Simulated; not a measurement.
Consider the formal exchange of groups at the Si–Si bond: `N[SiH](O)[SiH2]F` + `NC(=O)CCl` → `NC(=O)[SiH2]F` + `N[SiH](O)CCl`.

Program: an electronic-structure code. Geometries: PBE0-D4/def2-TZVP. ΔE: electronic, gas phase. CCSD(T)/CBS is the MP2 limit (def2-TZVPP, def2-QZVPP) plus CCSD(T) − MP2 in def2-TZVPP, frozen cores. Functionals use def2-TZVPP. B3LYP here is the variant with VWN-RPA as its local correlation; programs differ in this. One conformer a species, not always the lowest.

```tsv
level	ΔE (kJ/mol)	difference from CCSD(T)/CBS
PBE-D4	-16.3	13.3
r2SCAN-D4	-23.9	5.7
PBE0-D4	-17.2	12.4
B3LYP-D4	-27.1	2.5
ωB97X-V	-23.5	6.1
ωB97M-V	-32.9	-3.3
B2PLYP	-29.3	0.3
PBE	-15.2	14.4
r2SCAN	-23.7	5.9
PBE0	-16.2	13.4
B3LYP	-25.2	4.4
HF/def2-TZVPP	-27.1	2.5
MP2/def2-TZVPP	-33.9	-4.3
SCS-MP2/def2-TZVPP	-33.2	-3.6
CCSD/def2-TZVPP	-28.5	1.1
CCSD(T)/def2-TZVPP	-28.9	0.7
HF/def2-QZVPP	-27.5	2.1
MP2/def2-QZVPP	-34.5	-4.9
SCS-MP2/def2-QZVPP	-33.9	-4.3
HF/CBS(def2)	-27.6	2.0
MP2/CBS(def2)	-34.6	-5.0
CCSD/CBS(def2)	-29.2	0.4
CCSD(T)/CBS	-29.6	0
```

Largest T1 diagnostic among the species: 0.015.

CCSD(T)/CBS has its own doubt, a few kJ/mol and more with outer-core shells, so smaller differences from it don't rank the levels.

Wall times of runs on species here (9 to 11 atoms): PBE-D4/def2-TZVPP single point (4 runs), 2.4 to 4 s each; CCSD(T)/def2-TZVPP single point (4 runs), 2.2 to 3.6 min each. They ran on 2 to 4 threads of Arm Neoverse V1 or Intel Xeon Platinum 8488C. The hosts were shared with other jobs. The program was a development build.
